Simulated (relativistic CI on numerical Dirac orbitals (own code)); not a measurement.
## Calculated levels, Lv³⁹⁺

Method of calculation: Dirac-Coulomb-Breit CI, orbitals from a KLI potential per configuration, model QED (radiative potential, 1s self-energy scaled to tabulated hydrogen-like ionisation energies up to Z = 110 and extrapolated), unscaled Slater integrals (own radial code, finite nucleus).

Configuration list (outside the closed core [Kr] 4d10): 4f14.5s2.5p6.5d9, 4f14.5s2.5p6.5d8.5f, 4f14.5s2.5p5.5d10, 4f14.5s2.5p6.5d8.6s, 4f14.5s2.5p6.5d8.5g, 4f14.5s2.5p5.5d9.5f, 4f14.5s.5p6.5d10, 4f14.5s2.5p6.5d7.5f.6s, 4f14.5s2.5p6.5d8.6p, 4f14.5s2.5p5.5d9.5g, 4f14.5s.5p6.5d9.5f, 4f14.5s2.5p6.5d7.6s.6p, 4f14.5s2.5p6.5d7.5f.5g, 4f14.5s2.5p5.5d9.6s, 4f14.5s2.5p6.5d8.6f, 4f14.5s2.5p6.5d8.7p, 4f13.5s2.5p6.5d10, 4f14.5p6.5d10.5f, 4f14.5p6.5d10.6p, 4f14.5s2.5p6.5d7.6s2, 4f14.5s2.5p6.5d6.5f.6s2, 4f14.5s2.5p6.5d6.5g.6s2, 4f14.5s2.5p5.5d7.5f.6s2, 4f14.5p6.5d10.6s, 4f14.5p5.5d10.5f.6s, 4f14.5p6.5d10.5g, 4f14.5p5.5d10.5f.5g, 4f14.5p6.5d9.6s2, 4f14.5p6.5d8.5f.6s2, 4f14.5p5.5d10.6s2, 4f14.5p6.5d8.5g.6s2, 4f14.5p5.5d9.5f.6s2. Double excitations out of closed p, d and f shells are left out; levels of such configurations are missing from the list, as are those of other unlisted configurations, and high levels can miss mixing partners.

The lowest level is 4f14.5s2.5p6.5d9 2D_5/2, with 100 % of that term; Hund's rules for 4f14.5s2.5p6.5d9 give 2D with J = 5/2, in agreement.

```tsv
No.	Configuration	Term	J	E (eV)	%	Next component (%)	Lifetime (s)
1	4f14.5s2.5p6.5d9	2D	5/2	0.000	100		
2	4f14.5s2.5p6.5d9	2D	3/2	46.889	100		1.15e-06
3	5d8(3F).5f	4D°	5/2	215.521	27	27 2F°	7.20e-10
4	5d8(3F).5f	4P°	3/2	216.213	33	18 4D°	1.63e-10
5	5d8(3F).5f	4F°	7/2	217.354	41	17 2G°	1.22e-09
6	5d8(3F).5f	2I°	13/2	219.508	44	32 4I°	
7	5d8(3F).5f	4G°	9/2	220.092	34	21 2H°	3.40e-04
8	5d8(1D).5f	2F°	5/2	220.277	38	19 4F°	3.96e-09
9	5d8(3F).5f	4H°	11/2	221.306	37	28 2H°	4.90e-03
10	5d8(1D).5f	2G°	7/2	223.057	34	23 4F°	3.43e-09
11	5d8(1D).5f	2D°	3/2	223.258	46	23 4D°	1.32e-09
12	5d8(1D).5f	2H°	9/2	225.037	37	25 2G°	1.35e-03
13	5d8(1D).5f	2P°	1/2	225.473	49	47 4D°	3.29e-09
14	4f14.5s2.5p5.5d10	2P°	3/2	226.786	53	22 4f14.5s2.5p6.5d8.5f 2P°	9.87e-11
15	5d8(3F).5f	4I°	15/2	229.685	83	17 2K°	1.45e-04
16	5d8(3F).5f	2P°	1/2	230.001	47	30 2S°	9.40e-10
17	5d8(3F).5f	2G°	9/2	230.391	53	31 4F°	5.68e-06
18	5d8(1S).5f	2F°	5/2	231.316	51	22 4G°	1.71e-08
19	5d8(3F).5f	4H°	13/2	231.449	68	29 2I°	1.27e-04
20	5d8(3F).5f	2F°	7/2	233.101	49	23 4D°	3.86e-09
21	5d8(1D).5f	2H°	11/2	233.722	47	44 4G°	6.86e-05
22	5d8(1D).5f	2G°	9/2	236.818	46	37 4F°	4.92e-05
23	5d8(3F).5f	4G°	11/2	238.706	50	40 2H°	5.02e-05
24	5d8(1D).5f	2D°	5/2	238.919	46	27 2F°	4.11e-09
25	5d8(1D).5f	2P°	3/2	240.453	38	34 2D°	2.09e-10
26	5d8(1G).5f	2D°	3/2	244.324	22	20 4S°	1.66e-12
27	5d8(1S).5f	2F°	7/2	244.750	51	21 4D°	8.92e-09
28	5d8(1G).5f	2F°	5/2	246.050	26	20 4F°	1.23e-12
29	4f14.5s2.5p6.5d8.5f	2G°	7/2	246.154	26	24 4G°	1.31e-12
30	5d8(3P).5f	4F°	3/2	260.535	76	13 2D°	3.75e-09
31	5d8(3F).5f	4D°	1/2	262.883	44	32 4P°	5.27e-10
32	5d8(3P).5f	4F°	5/2	263.438	36	33 4G°	1.40e-10
33	5d8(3F).5f	4I°	11/2	265.002	62	24 2I°	9.19e-07
34	5d8(3F).5f	4D°	3/2	265.045	33	29 2P°	2.30e-10
35	5d8(3F).5f	4H°	9/2	265.382	47	30 2G°	9.14e-07
36	5d8(3F).5f	4H°	7/2	265.798	35	26 4G°	1.28e-10
37	5d8(1G).5f	2K°	13/2	267.327	77	14 2I°	3.48e-06
38	5d8(3P).5f	2G°	9/2	268.237	32	25 2H°	1.68e-06
39	5d8(1G).5f	2D°	5/2	268.680	35	28 2F°	8.57e-09
40	5d8(3P).5f	4D°	1/2	269.661	59	19 2P°	4.35e-10
41	5d8(1G).5f	2F°	7/2	270.175	45	27 2G°	9.83e-11
42	5d8(3P).5f	4D°	3/2	272.436	51	19 2D°	1.41e-10
43	5d8(3F).6s	4F	9/2	273.085	85	15 2G	7.29e-08
44	5d8(3P).5f	4G°	5/2	273.247	32	25 2D°	9.37e-11
45	5d8(1G).5f	2I°	11/2	274.152	68	19 2H°	2.72e-06
46	5d8(3P).5f	4G°	7/2	274.165	45	28 2G°	1.28e-10
47	5d8(3P).5f	4F°	9/2	274.727	46	24 4G°	1.46e-06
48	5d8(1G).5f	2H°	9/2	275.621	45	22 4G°	1.99e-06
49	5d8(3F).6s	2F	7/2	275.798	59	24 4F	6.18e-09
50	5d8(3F).5f	2P°	1/2	276.043	33	27 2S°	1.55e-10
51	5d8(3F).5f	4I°	13/2	276.549	56	28 2I°	8.47e-07
52	5d8(1D).6s	2D	5/2	276.814	47	45 4P	1.79e-08
53	5d8(3F).5f	2G°	7/2	276.941	39	23 4F°	2.12e-08
54	5d8(1G).5f	2D°	3/2	277.256	35	29 2P°	1.43e-10
55	5d8(3F).5f	4H°	11/2	277.989	41	28 4G°	9.27e-07
56	5d8(3F).5f	4D°	5/2	278.155	31	30 4P°	8.30e-11
57	5d8(1D).6s	2D	3/2	278.174	50	33 2P	7.38e-09
58	5d8(1G).5f	2K°	15/2	279.188	83	17 4I°	3.18e-06
59	5d8(1D).5f	2F°	7/2	279.774	34	31 2G°	3.05e-08
60	5d8(3P).5f	2F°	5/2	280.569	55	23 2D°	1.81e-10
61	5d8(3P).5f	4G°	11/2	280.974	37	30 2I°	1.38e-06
62	5d8(3F).5f	2H°	9/2	281.475	37	30 4F°	1.08e-06
63	5d8(3P).5f	2D°	3/2	284.080	52	20 4P°	2.65e-10
64	5d8(1S).6s	2S	1/2	284.721	54	33 4P	1.00e-08
65	5d8(3P).5f	4G°	9/2	285.067	53	35 2G°	1.15e-06
66	5d8(3P).5f	4D°	7/2	285.441	52	26 2G°	1.22e-06
67	5d8(1G).5f	2I°	13/2	285.746	85	9 4H°	2.70e-06
68	5d8(3P).5f	2D°	5/2	286.573	51	22 4D°	9.34e-11
69	5d8(1G).5f	2G°	9/2	286.877	63	30 2H°	2.37e-06
70	5d8(1G).5f	2H°	11/2	286.962	68	16 4G°	2.60e-06
```

Energies count from the lowest computed level; ° marks odd parity; lifetimes are radiative, by E1, M1, E2, M2, E3 decay to levels of this space only; some are left blank where a channel outside the calculation adds to the decay or the decay crosses a small, uncertain gap. Percentages are summed over parent terms; the parents shown are those of the largest component, closed shells are left out there.

The mean weight of the leading LS term, summed over parents, in these 70 levels is 49 %, and that of the leading jj configuration (from the same eigenvectors) 94 %, so jj coupling describes them better and the LS labels are nominal.

At this charge energies of transitions that change n are usually good to better than 1 %, and those within a shell (Δn = 0) to a few per cent.

LS names give the leading component of a level, which can be under half, so a name can repeat, a term be missing and a line seem to break the LS rules.

The calculation behind this took 13 s of wall time on one thread of Intel Xeon Platinum 8375C (Ice Lake). The host was shared with other jobs.
